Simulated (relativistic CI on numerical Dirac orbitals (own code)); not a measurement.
## Radial parameters of Rg LVII

Calculated at this level of theory: Dirac-Coulomb-Breit CI, orbitals from a KLI potential per configuration, model QED, unscaled Slater integrals (own radial code, finite nucleus).

Slater integrals F^k, G^k are unscaled and averaged over j, outside the closed core [Ar] 3d10; ζ comes from projecting the Hamiltonian with its Breit term on Σ l·s of the shell.

- 4s²4p⁶4d¹⁰4f⁹: F^2(4f,4f) = 450410, F^4(4f,4f) = 295380, F^6(4f,4f) = 216610, ζ(4f) = 89100 cm⁻¹; <r>(4f) = 0.2361, <r^2>(4f) = 0.06334 (bohr units).
- 4s²4p⁶4d⁹4f¹⁰: ζ(4d) = 415100, F^2(4f,4f) = 449860, F^4(4f,4f) = 295000, F^6(4f,4f) = 216320, F^2(4d,4f) = 394330, F^4(4d,4f) = 255560, G^1(4d,4f) = 394250, G^3(4d,4f) = 274330, G^5(4d,4f) = 202280, ζ(4f) = 88630 cm⁻¹; <r>(4d) = 0.2546, <r^2>(4d) = 0.07437, <r>(4f) = 0.2364, <r^2>(4f) = 0.06347 (bohr units).
- 4s²4p⁵4d¹⁰4f¹⁰: ζ(4p) = 4.0926e+06, F^2(4f,4f) = 449940, F^4(4f,4f) = 295050, F^6(4f,4f) = 216360, F^2(4p,4f) = 406300, G^2(4p,4f) = 322060, G^4(4p,4f) = 235930, ζ(4f) = 88464 cm⁻¹; <r>(4p) = 0.2471, <r^2>(4p) = 0.06983, <r>(4f) = 0.2363, <r^2>(4f) = 0.06345 (bohr units).

Averages of the first 8 configurations, taken without configuration mixing, which lowers the lowest level and can move excited configurations by several eV; other configurations of the list can lie among them:

| Configuration | Parity | States | Average energy above the lowest level (eV) |
| --- | --- | --- | --- |
| 4s²4p⁶4d¹⁰4f⁹ | odd | 2002 | 99.1 |
| 4s²4p⁶4d⁹4f¹⁰ | even | 10010 | 629.5 |
| 4s²4p⁵4d¹⁰4f¹⁰ | odd | 6006 | 1329.5 |
| 4s²4p⁶4d¹⁰4f⁷5s² | odd | 3432 | 1201.2 |
| 4s4p⁶4d¹⁰4f¹⁰ | even | 2002 | 2078.4 |
| 4p⁶4d¹⁰4f¹¹ | odd | 364 | 4062.8 |
| 4p⁶4d¹⁰4f¹⁰5s | even | 2002 | 4607.7 |
| 4p⁶4d¹⁰4f⁹5s² | odd | 2002 | 5170.7 |

Timing: the calculation behind this needed 1.4 s on one thread (processor not recorded).
